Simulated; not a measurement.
Cf2+, 96 electrons, occupied as [Rn] 5f8 7s2 (not the ground configuration). Method: Dirac Kohn-Sham, PBE, spin-unpolarised, spherical densities, finite nucleus; open shells fill j = l - 1/2 first; Fermi nuclear charge, rms radius 5.84 fm (estimated from 0.836 A^(1/3) + 0.57 fm); computed with a radial shooting solver on a logarithmic mesh with Libxc functionals.

Unscreened Slater integrals over Kohn-Sham orbitals (cm^-1). Large and small components are both included.

F0(7s1/2,7s1/2): 64484
F0(7s1/2,5f7/2): 80953
G3(7s1/2,5f7/2): 4944.7
F0(7s1/2,5f5/2): 81151
G3(7s1/2,5f5/2): 4721.0
F0(7s1/2,6p3/2): 77260
G1(7s1/2,6p3/2): 10275
F0(5f7/2,5f7/2): 179740
F2(5f7/2,5f7/2): 89533
F4(5f7/2,5f7/2): 58544
F6(5f7/2,5f7/2): 43014
F0(5f7/2,5f5/2): 181990
F2(5f7/2,5f5/2): 90690
F4(5f7/2,5f5/2): 59329
G2(5f7/2,5f5/2): 90550
G4(5f7/2,5f5/2): 59254
G6(5f7/2,5f5/2): 43551
F0(5f7/2,6p3/2): 137810
F2(5f7/2,6p3/2): 59251
G2(5f7/2,6p3/2): 36340
G4(5f7/2,6p3/2): 27270
F0(5f5/2,5f5/2): 184320
F2(5f5/2,5f5/2): 91957
F4(5f5/2,5f5/2): 60205
F0(5f5/2,6p3/2): 138690
F2(5f5/2,6p3/2): 58650
G2(5f5/2,6p3/2): 34752
G4(5f5/2,6p3/2): 26268
F0(6p3/2,6p3/2): 120420
F2(6p3/2,6p3/2): 65990

The calculation behind this needed 0.26 s (wall time) on one thread (processor not recorded).
